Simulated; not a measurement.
Reaction (ligand exchange at the Si–N bond): `FCN[SiH2]F` + `O[SiH2]F` → `F[SiH2]O[SiH2]F` + `NCF`

Isolated molecules relaxed with PBE0-D4/def2-TZVP; ΔE leaves out vibrations. CCSD(T)/CBS adds triple-zeta CCSD(T) − MP2 to the extrapolated MP2 energy (def2 sets, frozen cores). DFT in def2-TZVPP. B3LYP here is the variant with VWN-RPA as its local correlation; programs differ in this. Each species was taken in one conformer, which may not be the lowest.

`FCN[SiH2]F`:

Z-matrix (Å, degrees):
```
C
N 1 1.410
F 1 1.393 2 112.4
H 1 1.093 2 109.9 3 -118.8
H 1 1.093 2 111.3 3 119.0
Si 2 1.710 1 124.8 3 86.1
H 2 1.009 1 113.9 3 -76.5
F 6 1.598 2 114.5 1 -81.6
H 6 1.479 2 107.1 1 36.6
H 6 1.478 2 107.8 1 160.4
```

`O[SiH2]F`:

Cartesian coordinates in Å:
```
O -0.806 -0.923 0.344
Si 0.217 0.187 -0.271
F 1.630 0.134 0.470
H -1.171 -0.787 1.219
H 0.423 -0.176 -1.684
H -0.293 1.565 -0.078
```

`F[SiH2]O[SiH2]F`:

Z-matrix (Å, degrees):
```
Si
O 1 1.622
F 1 1.593 2 109.2
H 1 1.476 2 108.4 3 117.3
H 1 1.477 2 110.2 3 -118.0
Si 2 1.622 1 153.0 3 46.0
F 6 1.593 2 109.2 1 46.2
H 6 1.476 2 108.4 1 163.6
H 6 1.477 2 110.2 1 -71.8
```

`NCF`:

```xyz
7

N    -0.425    0.472   -0.628
C     0.326   -0.037    0.440
F     0.274   -1.438    0.552
H    -0.095    0.151   -1.527
H    -1.413    0.279   -0.539
H     1.381    0.217    0.316
H    -0.049    0.356    1.387
```

**Question.** Is it downhill or uphill in electronic energy at CCSD(T)/CBS, and by how much? (An estimate is asked.)

**Answer.** Computed: Downhill: ΔE = -64.6 kJ/mol.

**Question.** What do these levels give: PBE0-D4, ωB97X-V, ωB97M-V, PBE, r2SCAN, B3LYP, HF/def2-TZVPP, SCS-MP2/def2-TZVPP, SCS-MP2/def2-QZVPP, HF/CBS(def2), MP2/CBS(def2), CCSD/CBS(def2)? (An estimate is asked.)

**Answer.** Computed: PBE0-D4 -60.1, ωB97X-V -63.3, ωB97M-V -62.2, PBE -56.3, r2SCAN -64.3, B3LYP -66.8, HF/def2-TZVPP -80.3, SCS-MP2/def2-TZVPP -66.5, SCS-MP2/def2-QZVPP -67.3, HF/CBS(def2) -82.1, MP2/CBS(def2) -63.7, CCSD/CBS(def2) -67.0 kJ/mol.

Largest T1 diagnostic among the species: 0.012.

From PBE to PBE0 (25 % exact exchange), in def2-TZVPP and without D4, ΔE moves by −4.0 kJ/mol. In def2-TZVPP, CCSD(T) changes the Hartree–Fock value by +16.3 kJ/mol (the triples alone add +2.4 kJ/mol) and MP2 changes it by +17.1 kJ/mol.

Wall-clock times of runs on species here (6 to 10 atoms): PBE0-D4/def2-TZVPP single point (4 runs), 1.1 to 3.9 s each; wB97X-V/def2-TZVPP single point (4 runs), 3.1 to 11 s each; wB97M-V/def2-TZVPP single point (4 runs), 4.3 to 16 s each; MP2/def2-QZVPP single point (4 runs), 6 to 24 s each; PBE0-D4/def2-TZVP vibrational analysis (3 runs), 32 s to 2.6 min each; CCSD(T)/def2-TZVPP single point (4 runs), 13 s to 3 min each. They ran on 2 to 4 threads of AMD EPYC 7B13 or Arm Neoverse V2 (where recorded). Some hosts were shared with other jobs. The program was a development build.
